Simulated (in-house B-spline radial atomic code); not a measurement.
Whole-atom quantities along the 37-electron series, configuration [Kr] 4d1. Breit and QED terms are first order and not part of the total energy; the density at the nucleus is averaged over the nuclear charge. Computed with an all-electron radial atomic-structure program (B-spline basis): Dirac-Hartree-Fock, average of the configuration, finite nuclei.

```csv
ion,Z,E/Z² (Eh),Σ<r²> (bohr²),n(0)/Z³ (bohr⁻³),Lamb diamagnetic shielding (ppm),repulsion over attraction,Breit energy (eV),self-energy (eV),vacuum polarisation (eV),Dirac less non-relativistic energy (Eh)
Hg43+,80,-2.8811,2.0338,4.1158,9657.16,0.08376,590,517.96,-101.8,-1240.95
Tl44+,81,?,?,?,?,?,?,?,?,?
Pb45+,82,?,?,?,?,?,?,?,?,?
Bi46+,83,-2.9201,1.8323,4.6743,10197.5,0.080389,669.97,600.43,-123.37,-1469.84
Po47+,84,-2.9331,1.7713,4.8725,10382.9,0.079301,698.35,630.38,-131.47,-1553.48
At48+,85,-2.9462,1.7131,5.1095,10571.3,0.078228,727.66,661.63,-140.12,-1641.21
Rn49+,86,-2.9592,1.6576,5.2808,10762.1,0.077176,757.85,694.22,-149.16,-1732.63
Fr50+,87,-2.9724,1.6045,5.5298,10956.4,0.076136,789.04,728.26,-158.91,-1828.69
Ra51+,88,-2.9856,1.5537,5.7823,11154,0.07511,821.2,763.81,-169.25,-1929.14
Ac52+,89,?,?,?,?,?,?,?,?,?
Th53+,90,-3.0123,1.4586,6.3251,11559.3,0.073102,888.59,839.75,-191.94,-2144.12
Pa54+,91,-3.0259,1.414,6.6948,11768.1,0.072114,923.93,880.32,-204.59,-2259.54
U55+,92,-3.0394,1.3713,6.9263,11979.3,0.071147,960.27,922.68,-217.61,-2379.2
```

**Question.** Fill in the row of Tl44+.

**Answer.** E/Z² (Eh): -2.8941; Σ<r²> (bohr²): 1.9633; n(0)/Z³ (bohr⁻³): 4.2945; Lamb diamagnetic shielding (ppm): 9834.74; repulsion over attraction: 0.082618; Breit energy (eV): 615.81; self-energy (eV): 544.28; vacuum polarisation (eV): -108.57; Dirac less non-relativistic energy (Eh): -1313.71.

**Question.** Fill in the row of Pb45+.

**Answer.** E/Z² (Eh): -2.9071; Σ<r²> (bohr²): 1.8962; n(0)/Z³ (bohr⁻³): 4.4783; Lamb diamagnetic shielding (ppm): 10014.8; repulsion over attraction: 0.081494; Breit energy (eV): 642.46; self-energy (eV): 571.75; vacuum polarisation (eV): -115.74; Dirac less non-relativistic energy (Eh): -1389.95.

**Question.** Fill in the row of Ac52+.

**Answer.** E/Z² (Eh): -2.999; Σ<r²> (bohr²): 1.5052; n(0)/Z³ (bohr⁻³): 6.0926; Lamb diamagnetic shielding (ppm): 11355.3; repulsion over attraction: 0.074097; Breit energy (eV): 854.41; self-energy (eV): 800.97; vacuum polarisation (eV): -180.36; Dirac less non-relativistic energy (Eh): -2034.5.

**Question.** With what power of Z does the column «vacuum polarisation (eV)» change over this range?

**Answer.** A fit of the logarithm of its size against log Z from Z = 80 to 92 has slope 5.44.

Time and hardware: 26 timed runs behind this needed 0.04 to 1.1 s of wall time each (median 0.33 s), on one thread (processor not recorded).
